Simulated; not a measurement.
## Nudged elastic band run: AlBClH₅O₃

Input:

```yaml
crystal:
  periodic: [false, false, false]
  atoms:
    - { symbol: B, position_ang: [-0.212072, 0.060984, 0.482436] }
    - { symbol: Cl, position_ang: [-0.696406, -1.542456, 1.300672] }
    - { symbol: O, position_ang: [1.289886, 0.319416, 0.523823] }
    - { symbol: H, position_ang: [1.656038, 0.317046, -0.375337] }
    - { symbol: O, position_ang: [-0.641063, 0.245757, -0.826208] }
    - { symbol: H, position_ang: [-1.474983, -0.204023, -1.012775] }
    - { symbol: O, position_ang: [-0.59449, 1.207894, 1.470458] }
    - { symbol: Al, position_ang: [1.177904, 1.85705, 1.634576] }
    - { symbol: H, position_ang: [1.697801, 1.617475, 3.108368] }
    - { symbol: H, position_ang: [1.472906, 3.150294, 0.775058] }
    - { symbol: H, position_ang: [-1.067719, 0.880262, 2.251429] }
basis:
  gaussian: { orbitals: "6-31G*" }
hamiltonian:
  xc: b3lyp
  dispersion: d4
neb:
  order_check: false
  images: 5
  f_tol: 0.03
  max_iterations: 60
  final_atoms:
    - { symbol: B, position_ang: [0.07522465, 0.36145968, 0.14680462] }
    - { symbol: Cl, position_ang: [-2.53451562, -0.45618181, 3.10623169] }
    - { symbol: O, position_ang: [1.42162294, 0.84624027, -0.13710428] }
    - { symbol: H, position_ang: [1.68150622, 1.13825895, -1.02280916] }
    - { symbol: O, position_ang: [-0.68358894, -0.33018899, -0.73178259] }
    - { symbol: H, position_ang: [-0.2352146, -0.61057104, -1.54061289] }
    - { symbol: O, position_ang: [-0.22915181, 0.73216044, 1.39602471] }
    - { symbol: Al, position_ang: [1.26234124, 1.74979553, 1.69038361] }
    - { symbol: H, position_ang: [2.33422704, 1.13450435, 2.67427044] }
    - { symbol: H, position_ang: [1.09821933, 3.29816037, 1.39841689] }
    - { symbol: H, position_ang: [-1.58286846, 0.04606126, 2.35267697] }
  initial_path:
    images:
      - { positions_ang: [[-0.212072, 0.060984, 0.482436], [-0.696406, -1.542456, 1.300672], [1.289886, 0.319416, 0.523823], [1.656038, 0.317046, -0.375337], [-0.641063, 0.245757, -0.826208], [-1.474983, -0.204023, -1.012775], [-0.59449, 1.207894, 1.470458], [1.177904, 1.85705, 1.634576], [1.697801, 1.617475, 3.108368], [1.472906, 3.150294, 0.775058], [-1.067719, 0.880262, 2.251429]] }
      - { positions_ang: [[-0.12817448, 0.04813176, 0.31216298], [-0.50957378, -1.03123642, 1.59191929], [1.2972178, 0.20698454, 0.1375888], [1.63229201, -0.11497904, -0.51094562], [-0.80092553, 0.19138949, -0.82656896], [-1.54288573, -0.38441778, -0.89995382], [-0.35039414, 1.34896929, 1.16137416], [1.00655059, 1.93931362, 1.81528095], [1.47601433, 1.41458705, 3.14721596], [1.23398141, 3.3045753, 1.37007034], [-0.70630047, 0.98638119, 2.03435591]] }
      - { positions_ang: [[-0.04427696, 0.03527952, 0.14188997], [-0.32274156, -0.52001684, 1.88316658], [1.3045496, 0.09455308, -0.24864539], [1.60854601, -0.54700408, -0.64655423], [-0.96078806, 0.13702199, -0.82692992], [-1.61078847, -0.56481257, -0.78713265], [-0.10629828, 1.49004458, 0.85229033], [0.83519718, 2.02157723, 1.99598591], [1.25422765, 1.2116991, 3.18606392], [0.99505682, 3.4588566, 1.96508268], [-0.34488193, 1.09250039, 1.81728281]] }
      - { positions_ang: [[0.03962057, 0.02242728, -0.02838305], [-0.13590934, -0.00879726, 2.17441387], [1.3118814, -0.01787838, -0.63487959], [1.58480002, -0.97902911, -0.78216285], [-1.12065059, 0.08265448, -0.82729089], [-1.6786912, -0.74520735, -0.67431147], [0.13779757, 1.63111987, 0.54320649], [0.66384376, 2.10384085, 2.17669086], [1.03244098, 1.00881115, 3.22491188], [0.75613224, 3.6131379, 2.56009502], [0.0165366, 1.19861958, 1.60020972]] }
      - { positions_ang: [[0.0514886, 0.13543808, 0.03001284], [-0.93544477, -0.15792545, 2.48501981], [1.34846191, 0.27016117, -0.46895448], [1.61703542, -0.27326643, -0.86237829], [-0.97496338, -0.05496001, -0.79545479], [-1.19753233, -0.70032858, -0.96307861], [0.01548111, 1.33146673, 0.82747923], [0.86334292, 1.98582574, 2.01458844], [1.46636967, 1.05070888, 3.04136473], [0.87016127, 3.50814539, 2.17286898], [-0.51659842, 0.81443348, 1.85103214]] }
      - { positions_ang: [[0.06335663, 0.24844888, 0.08840873], [-1.73498019, -0.30705363, 2.79562575], [1.38504243, 0.55820072, -0.30302938], [1.64927082, 0.43249626, -0.94259373], [-0.82927616, -0.1925745, -0.76361869], [-0.71637347, -0.65544981, -1.25184575], [-0.10683535, 1.03181359, 1.11175197], [1.06284208, 1.86781064, 1.85248603], [1.90029835, 1.09260661, 2.85781759], [0.9841903, 3.40315288, 1.78564293], [-1.04973344, 0.43024737, 2.10185455]] }
      - { positions_ang: [[0.07522465, 0.36145968, 0.14680462], [-2.53451562, -0.45618181, 3.10623169], [1.42162294, 0.84624027, -0.13710428], [1.68150622, 1.13825895, -1.02280916], [-0.68358894, -0.33018899, -0.73178259], [-0.2352146, -0.61057104, -1.54061289], [-0.22915181, 0.73216044, 1.39602471], [1.26234124, 1.74979553, 1.69038361], [2.33422704, 1.13450435, 2.67427044], [1.09821933, 3.29816037, 1.39841689], [-1.58286846, 0.04606126, 2.35267697]] }
```

Launched with:

```bash
$ dft run input.yaml --threads 4 --pin off --max-ram 5120MiB --backend cpu --events-out ev --progress --plain --runs-dir out
```

Output, in part (warnings, iteration lines):

```
NEB end point (image 0): max|allowed force component| = 1.631e-2 eV/Å (the criterion of neb.relax_end_points is 1.000e-2)
NEB end point (image 6): max|allowed force component| = 1.600e-2 eV/Å (the criterion of neb.relax_end_points is 1.000e-2)
NEB iter   1: max|band force component| = 3.374e1 eV/Å  barrier→ = 11.0587 eV  barrier← = 10.5919 eV  Δτ_max = 0.2000 Å  (187 SCF iters)
NEB iter   2: max|band force component| = 5.090e0 eV/Å  barrier→ = 6.5472 eV  barrier← = 6.0804 eV  Δτ_max = 0.2000 Å  (164 SCF iters)
NEB iter   3: max|band force component| = 2.478e0 eV/Å  barrier→ = 3.8562 eV  barrier← = 3.3894 eV  Δτ_max = 0.1970 Å  (150 SCF iters)
NEB iter   4: max|band force component| = 1.379e0 eV/Å  barrier→ = 2.5787 eV  barrier← = 2.1118 eV  Δτ_max = 0.1935 Å  (147 SCF iters)
NEB iter   5: max|band force component| = 1.281e0 eV/Å  barrier→ = 2.0898 eV  barrier← = 1.6229 eV  Δτ_max = 0.1972 Å  (145 SCF iters)
NEB iter   6: max|band force component| = 7.549e-1 eV/Å  barrier→ = 1.6908 eV  barrier← = 1.2240 eV  Δτ_max = 0.1972 Å  (144 SCF iters)
NEB iter   7: max|band force component| = 7.242e-1 eV/Å  barrier→ = 1.4960 eV  barrier← = 1.0292 eV  Δτ_max = 0.1991 Å  (142 SCF iters)
NEB iter   8: max|band force component| = 7.319e-1 eV/Å  barrier→ = 1.3787 eV  barrier← = 0.9119 eV  Δτ_max = 0.2000 Å  (142 SCF iters)
NEB iter   9: max|band force component| = 7.526e-1 eV/Å  barrier→ = 1.3203 eV  barrier← = 0.8534 eV  Δτ_max = 0.1000 Å  (140 SCF iters)
NEB iter  10: max|band force component| = 5.784e-1 eV/Å  barrier→ = 1.2322 eV  barrier← = 0.7654 eV  Δτ_max = 0.1009 Å  (144 SCF iters)
NEB iter  11: max|band force component| = 5.695e-1 eV/Å  barrier→ = 1.1447 eV  barrier← = 0.6779 eV  Δτ_max = 0.1013 Å  (143 SCF iters)
NEB iter  12: max|band force component| = 6.583e-1 eV/Å  barrier→ = 1.0954 eV  barrier← = 0.6285 eV  Δτ_max = 0.1020 Å  (146 SCF iters)
NEB iter  13: max|band force component| = 6.626e-1 eV/Å  barrier→ = 1.0517 eV  barrier← = 0.5849 eV  Δτ_max = 0.1015 Å  (143 SCF iters)
NEB iter  14: max|band force component| = 4.932e-1 eV/Å  barrier→ = 0.9985 eV  barrier← = 0.5317 eV  CI = image 2  Δτ_max = 0.2000 Å  (143 SCF iters)
NEB iter  15: max|band force component| = 4.301e-1 eV/Å  barrier→ = 0.9457 eV  barrier← = 0.4789 eV  CI = image 2  Δτ_max = 0.1990 Å  (143 SCF iters)
NEB iter  16: max|band force component| = 5.392e-1 eV/Å  barrier→ = 0.9298 eV  barrier← = 0.4630 eV  CI = image 2  Δτ_max = 0.0997 Å  (142 SCF iters)
NEB iter  17: max|band force component| = 4.282e-1 eV/Å  barrier→ = 0.9263 eV  barrier← = 0.4595 eV  CI = image 2  Δτ_max = 0.1002 Å  (139 SCF iters)
NEB iter  18: max|band force component| = 8.688e-1 eV/Å  barrier→ = 0.9239 eV  barrier← = 0.4570 eV  CI = image 2  Δτ_max = 0.0507 Å  (142 SCF iters)
NEB iter  19: max|band force component| = 3.235e-1 eV/Å  barrier→ = 0.9216 eV  barrier← = 0.4547 eV  CI = image 2  Δτ_max = 0.1019 Å  (147 SCF iters)
NEB iter  20: max|band force component| = 2.669e-1 eV/Å  barrier→ = 0.9218 eV  barrier← = 0.4550 eV  CI = image 2  Δτ_max = 0.1016 Å  (138 SCF iters)
NEB iter  21: max|band force component| = 1.514e-1 eV/Å  barrier→ = 0.9209 eV  barrier← = 0.4540 eV  CI = image 2  Δτ_max = 0.2000 Å  (144 SCF iters)
NEB iter  22: max|band force component| = 3.064e-1 eV/Å  barrier→ = 0.9205 eV  barrier← = 0.4537 eV  CI = image 2  Δτ_max = 0.1034 Å  (145 SCF iters)
NEB iter  23: max|band force component| = 1.557e-1 eV/Å  barrier→ = 0.9194 eV  barrier← = 0.4526 eV  CI = image 2  Δτ_max = 0.1000 Å  (146 SCF iters)
NEB iter  24: max|band force component| = 2.391e-1 eV/Å  barrier→ = 0.9178 eV  barrier← = 0.4509 eV  CI = image 2  Δτ_max = 0.0502 Å  (144 SCF iters)
NEB iter  25: max|band force component| = 2.164e-1 eV/Å  barrier→ = 0.9161 eV  barrier← = 0.4493 eV  CI = image 2  Δτ_max = 0.0502 Å  (144 SCF iters)
NEB iter  26: max|band force component| = 1.421e-1 eV/Å  barrier→ = 0.9145 eV  barrier← = 0.4477 eV  CI = image 2  Δτ_max = 0.0503 Å  (143 SCF iters)
NEB iter  27: max|band force component| = 1.644e-1 eV/Å  barrier→ = 0.9132 eV  barrier← = 0.4463 eV  CI = image 2  Δτ_max = 0.0502 Å  (143 SCF iters)
NEB iter  28: max|band force component| = 2.148e-1 eV/Å  barrier→ = 0.9122 eV  barrier← = 0.4453 eV  CI = image 2  Δτ_max = 0.0251 Å  (145 SCF iters)
NEB iter  29: max|band force component| = 1.361e-1 eV/Å  barrier→ = 0.9118 eV  barrier← = 0.4449 eV  CI = image 2  Δτ_max = 0.0501 Å  (146 SCF iters)
NEB iter  30: max|band force component| = 1.055e-1 eV/Å  barrier→ = 0.9114 eV  barrier← = 0.4445 eV  CI = image 2  Δτ_max = 0.0502 Å  (146 SCF iters)
NEB iter  31: max|band force component| = 1.657e-1 eV/Å  barrier→ = 0.9114 eV  barrier← = 0.4446 eV  CI = image 2  Δτ_max = 0.0251 Å  (146 SCF iters)
NEB iter  32: max|band force component| = 1.899e-1 eV/Å  barrier→ = 0.9112 eV  barrier← = 0.4443 eV  CI = image 2  Δτ_max = 0.0125 Å  (142 SCF iters)
NEB iter  33: max|band force component| = 1.455e-1 eV/Å  barrier→ = 0.9111 eV  barrier← = 0.4443 eV  CI = image 2  Δτ_max = 0.0251 Å  (129 SCF iters)
NEB iter  34: max|band force component| = 1.384e-1 eV/Å  barrier→ = 0.9111 eV  barrier← = 0.4442 eV  CI = image 2  Δτ_max = 0.0251 Å  (130 SCF iters)
NEB iter  35: max|band force component| = 1.894e-1 eV/Å  barrier→ = 0.9111 eV  barrier← = 0.4442 eV  CI = image 2  Δτ_max = 0.0125 Å  (127 SCF iters)
NEB iter  36: max|band force component| = 1.329e-1 eV/Å  barrier→ = 0.9110 eV  barrier← = 0.4442 eV  CI = image 2  Δτ_max = 0.0251 Å  (136 SCF iters)
NEB iter  37: max|band force component| = 1.281e-1 eV/Å  barrier→ = 0.9110 eV  barrier← = 0.4442 eV  CI = image 2  Δτ_max = 0.0499 Å  (126 SCF iters)
NEB iter  38: max|band force component| = 1.364e-1 eV/Å  barrier→ = 0.9110 eV  barrier← = 0.4442 eV  CI = image 2  Δτ_max = 0.0498 Å  (129 SCF iters)
NEB iter  39: max|band force component| = 1.430e-1 eV/Å  barrier→ = 0.9110 eV  barrier← = 0.4442 eV  CI = image 2  Δτ_max = 0.0477 Å  (130 SCF iters)
NEB iter  40: max|band force component| = 2.135e-1 eV/Å  barrier→ = 0.9110 eV  barrier← = 0.4442 eV  CI = image 2  Δτ_max = 0.0240 Å  (130 SCF iters)
NEB iter  41: max|band force component| = 1.201e-1 eV/Å  barrier→ = 0.9110 eV  barrier← = 0.4442 eV  CI = image 2  Δτ_max = 0.0479 Å  (124 SCF iters)
NEB iter  42: max|band force component| = 1.079e-1 eV/Å  barrier→ = 0.9110 eV  barrier← = 0.4442 eV  CI = image 2  Δτ_max = 0.0478 Å  (126 SCF iters)
NEB iter  43: max|band force component| = 1.376e-1 eV/Å  barrier→ = 0.9110 eV  barrier← = 0.4442 eV  CI = image 2  Δτ_max = 0.0961 Å  (123 SCF iters)
NEB iter  44: max|band force component| = 1.558e-1 eV/Å  barrier→ = 0.9110 eV  barrier← = 0.4442 eV  CI = image 2  Δτ_max = 0.0962 Å  (122 SCF iters)
NEB iter  45: max|band force component| = 1.666e-1 eV/Å  barrier→ = 0.9110 eV  barrier← = 0.4442 eV  CI = image 2  Δτ_max = 0.0479 Å  (122 SCF iters)
NEB iter  46: max|band force component| = 1.277e-1 eV/Å  barrier→ = 0.9110 eV  barrier← = 0.4442 eV  CI = image 2  Δτ_max = 0.0483 Å  (124 SCF iters)
NEB iter  47: max|band force component| = 1.259e-1 eV/Å  barrier→ = 0.9110 eV  barrier← = 0.4442 eV  CI = image 2  Δτ_max = 0.0484 Å  (124 SCF iters)
NEB iter  48: max|band force component| = 9.666e-2 eV/Å  barrier→ = 0.9110 eV  barrier← = 0.4442 eV  CI = image 2  Δτ_max = 0.0482 Å  (120 SCF iters)
NEB iter  49: max|band force component| = 1.044e-1 eV/Å  barrier→ = 0.9110 eV  barrier← = 0.4442 eV  CI = image 2  Δτ_max = 0.0480 Å  (119 SCF iters)
NEB iter  50: max|band force component| = 1.218e-1 eV/Å  barrier→ = 0.9110 eV  barrier← = 0.4442 eV  CI = image 2  Δτ_max = 0.0239 Å  (120 SCF iters)
NEB iter  51: max|band force component| = 1.078e-1 eV/Å  barrier→ = 0.9110 eV  barrier← = 0.4442 eV  CI = image 2  Δτ_max = 0.0239 Å  (115 SCF iters)
NEB iter  52: max|band force component| = 9.309e-2 eV/Å  barrier→ = 0.9110 eV  barrier← = 0.4442 eV  CI = image 2  Δτ_max = 0.0239 Å  (121 SCF iters)
NEB iter  53: max|band force component| = 8.945e-2 eV/Å  barrier→ = 0.9110 eV  barrier← = 0.4442 eV  CI = image 2  Δτ_max = 0.0239 Å  (113 SCF iters)
NEB iter  54: max|band force component| = 9.377e-2 eV/Å  barrier→ = 0.9110 eV  barrier← = 0.4442 eV  CI = image 2  Δτ_max = 0.0239 Å  (112 SCF iters)
NEB iter  55: max|band force component| = 9.356e-2 eV/Å  barrier→ = 0.9110 eV  barrier← = 0.4442 eV  CI = image 2  Δτ_max = 0.0238 Å  (113 SCF iters)
NEB iter  56: max|band force component| = 9.505e-2 eV/Å  barrier→ = 0.9110 eV  barrier← = 0.4442 eV  CI = image 2  Δτ_max = 0.0479 Å  (106 SCF iters)
NEB iter  57: max|band force component| = 7.515e-2 eV/Å  barrier→ = 0.9110 eV  barrier← = 0.4442 eV  CI = image 2  Δτ_max = 0.0479 Å  (113 SCF iters)
NEB iter  58: max|band force component| = 9.258e-2 eV/Å  barrier→ = 0.9110 eV  barrier← = 0.4442 eV  CI = image 2  Δτ_max = 0.0239 Å  (106 SCF iters)
NEB iter  59: max|band force component| = 5.311e-2 eV/Å  barrier→ = 0.9110 eV  barrier← = 0.4442 eV  CI = image 2  Δτ_max = 0.0240 Å  (106 SCF iters)
NEB iter  60: max|band force component| = 4.914e-2 eV/Å  barrier→ = 0.9110 eV  barrier← = 0.4442 eV  CI = image 2  Δτ_max = 0.0240 Å  (103 SCF iters)
Error: NEB band did not converge after 60 iterations: max|band force component| = 4.91e-2 eV/Å (threshold 3.0e-2); raise `neb.max_iterations` in a new run, which can start from the last band evaluated (`neb.initial_path`, with `crystal.atoms` and `neb.final_atoms` set to its first and last images), …
```

The run ended unconverged. The band didn't meet its force threshold, so its energies are provisional: the largest band force was still 0.05 eV/Å, and over the last iterations the top stayed at 0.91 eV. Neighbouring images lie up to 4.0 Å apart, so the band is torn or far too coarse. Inner images lie below an end point, which means an intermediate or an end that isn't the lowest structure nearby. The orbitals stay closed-shell, which can raise the energy where a bond breaks towards radicals; this wasn't checked here.

Final band (atoms are numbered from 1 in the order of the input):

```json
{"image": "0", "path coordinate (Å)": "0.00", "energy (eV)": "0.00", "B1–Cl2 (Å)": "1.86", "O7–H11 (Å)": "0.97", "Cl2–H11 (Å)": "2.63"}
{"image": "1", "path coordinate (Å)": "2.02", "energy (eV)": "0.05", "B1–Cl2 (Å)": "1.87", "O7–H11 (Å)": "0.97", "Cl2–H11 (Å)": "3.49"}
{"image": "2", "path coordinate (Å)": "4.04", "energy (eV)": "0.91", "B1–Cl2 (Å)": "2.10", "O7–H11 (Å)": "0.97", "Cl2–H11 (Å)": "2.87"}
{"image": "3", "path coordinate (Å)": "8.05", "energy (eV)": "-0.28", "B1–Cl2 (Å)": "3.62", "O7–H11 (Å)": "0.97", "Cl2–H11 (Å)": "3.76"}
{"image": "4", "path coordinate (Å)": "12.06", "energy (eV)": "0.51", "B1–Cl2 (Å)": "3.42", "O7–H11 (Å)": "2.72", "Cl2–H11 (Å)": "1.35"}
{"image": "5", "path coordinate (Å)": "16.06", "energy (eV)": "0.55", "B1–Cl2 (Å)": "3.62", "O7–H11 (Å)": "2.68", "Cl2–H11 (Å)": "1.32"}
{"image": "6", "path coordinate (Å)": "20.07", "energy (eV)": "0.47", "B1–Cl2 (Å)": "4.03", "O7–H11 (Å)": "1.79", "Cl2–H11 (Å)": "1.31"}
```

Time of the run: 8.5 min on 4 threads of Arm Neoverse V2, with other jobs on the host, peak memory 0.28 GiB.
